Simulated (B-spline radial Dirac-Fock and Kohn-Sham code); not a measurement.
# Compton profile of Md⁸¹⁺

System: mendelevium as Md⁸¹⁺ in the configuration 1s2 2s2 2p6 3s2 3p6 3d2.

Input file task.json (cfg lists n, l and occupation; rrms is the nuclear radius in fm):

```json
{"items": [{
  "Z": 101,
  "q": 81,
  "cfg": [[1, 0, 2], [2, 0, 2], [2, 1, 6], [3, 0, 2], [3, 1, 6], [3, 2, 2]],
  "A": 258,
  "rrms": 5.8921,
  "do": ["scatter"],
  "s": [0.0, 0.04, 0.05, 0.06, 0.08, 0.1, 0.13, 0.16, 0.21, 0.26, 0.34, 0.43, 0.54, 0.69, 0.88, 1.12, 1.42, 1.81, 2.3, 2.93, 3.72, 4.73, 6.02],
  "pz": [0, 0.1, 0.2, 0.3, 0.4, 0.5, 0.6, 0.8, 1.0, 1.2, 1.4, 1.6, 1.8, 2.0, 2.5, 3.0, 4.0, 5.0, 7.0, 10.0, 15.0, 20.0, 30.0, 40.0, 60.0, 100.0],
  "hv_scatter": [8047.8, 10000, 20000, 30000, 100000, 200000, 500000, 1000000]
}]}
```

Run with: `python xray_run.py task.json out`

Model: the impulse approximation on relativistic Hartree-Fock (Dirac-Fock) wave functions, averaged over the configuration. Program: a B-spline atomic structure program. pz is in atomic units of momentum; subshell profiles are per electron, for a selection of subshells; open shells are spread over both j values by their weights.

```
 pz   J total  J 1s1/2   J 2p3/2   J 3d3/2   J 3d5/2
  0    0.4477  0.00635    0.0135    0.0198    0.0206
  1    0.4465  0.00635    0.0135    0.0198    0.0206
1.2    0.4460  0.00635    0.0135    0.0198    0.0206
1.4    0.4454  0.00635    0.0135    0.0198    0.0206
1.6    0.4447  0.00635    0.0135    0.0198    0.0206
1.8    0.4440  0.00635    0.0135    0.0198    0.0206
  2    0.4431  0.00635    0.0135    0.0198    0.0206
2.5    0.4405  0.00634    0.0135    0.0198    0.0206
  3    0.4373  0.00634    0.0135    0.0198    0.0206
  4    0.4291  0.00633    0.0135    0.0198    0.0206
  5    0.4187  0.00632    0.0135    0.0198    0.0206
  7    0.3911  0.00629    0.0134    0.0198    0.0205
 10    0.3372  0.00622    0.0133    0.0194    0.0200
 15    0.2399  0.00606    0.0127    0.0171    0.0174
 20    0.1660  0.00585    0.0115    0.0130    0.0129
 30   0.09199  0.00531   0.00801   0.00520   0.00478
 40   0.05611  0.00467   0.00477   0.00168   0.00142
 60   0.02245  0.00337   0.00139  0.000180  0.000131
100  0.005979  0.00156  0.000131  5.49e-06  2.94e-06
```

J(0) = 0.4477. The 3p3/2 subshell gives the largest part, 28 %.

Mean momentum ⟨p⟩ by subshell (a.u.): 1s1/2 135, 2s1/2 48.3, 2p1/2 61.9, 2p3/2 46.6, 3s1/2 24.9, 3p1/2 29.3, 3p3/2 24.9, 3d3/2 29.6, 3d5/2 28.4.

Values without a named source are computed, but for edge energies of neutral atoms, which are taken from tables.
